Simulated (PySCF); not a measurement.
Assignment exercise: C$_{6}$H$_{11}$FN$_{2}$Si

Numbering as in the mapped SMILES `[CH3:1][CH:2]([CH3:3])[n:4]1[n:5][c:6]([F:7])[cH:8][c:9]1[SiH3:10]` (H(Xn): hydrogen on atom n).

In vacuum, one averaged value for each set of equivalent atoms, non-relativistic Hamiltonian, one conformer. Geometry: GFN2-xTB; PBE0/pcSseg-1 with gauge-including orbitals; PySCF.

δ = σ(ref) − σ, references computed at the same level: ¹³C (σref 186.93) and ¹H (σref 31.72) vs TMS.

(1) Assign these signals to the numbered atoms. ¹³C{¹H} NMR (computed): δ 173.9 (C), 133.1 (C), 104.7 (CH), 57.5 (CH), 25.4 (CH3).

(2) Assign these signals to the numbered atoms. ¹H NMR (500 MHz, computed): δ 5.97 (m, 1H), 4.47 (s, 3H), 4.02 (sept, 1H), 1.58 (d, 6H).

Results:

(1) 
173.9 → C6, aromatic carbon bearing fluorine: an ipso carbon deshielded by its heteroatom
133.1 → C9, substituted aromatic carbon next to a ring nitrogen
104.7 → C8, aromatic CH
57.5 → C2, sp3 CH bonded to N: pulled downfield by the heteroatom
25.4 → C1/C3, methyl carbon: a saturated carbon with 1 carbon neighbour and no heteroatom attached

(2) 
5.97 → H(C8), hydrogen on an aromatic CH
4.47 → H(Si10), hydrogen on a silicon bonded to C
4.02 → H(C2), hydrogen on an sp3 CH bonded to N: its carbon carries N, an electronegative neighbour
1.58 → H(C1)/H(C3), hydrogen on a methyl carbon

Splittings by ¹⁹F in the carbon and heteronuclear signals aren't shown, as no couplings were computed. Shifts are as computed. Against solution values, carbons near 30 ppm lie about +3 ppm off and those near 130 ppm about +5 ppm. Of 1211 compounds with measured shifts, 218 miss one by over three times the rms of a fit or turn the order of signals round; such compounds aren't used in these exercises. No couplings were computed; multiplicities are counted from neighbouring protons, with m where these are inequivalent, close in shift, in a saturated or five-membered ring or joined by F or P, and br s for small geminal =CH2 splittings.

Timing: the PBE0/pcSseg-1 NMR shielding run behind this (21 atoms in its input) took 55 s of wall time on one thread of Arm Neoverse V1, with a peak memory of 1.1 GiB. The host was shared with other jobs.
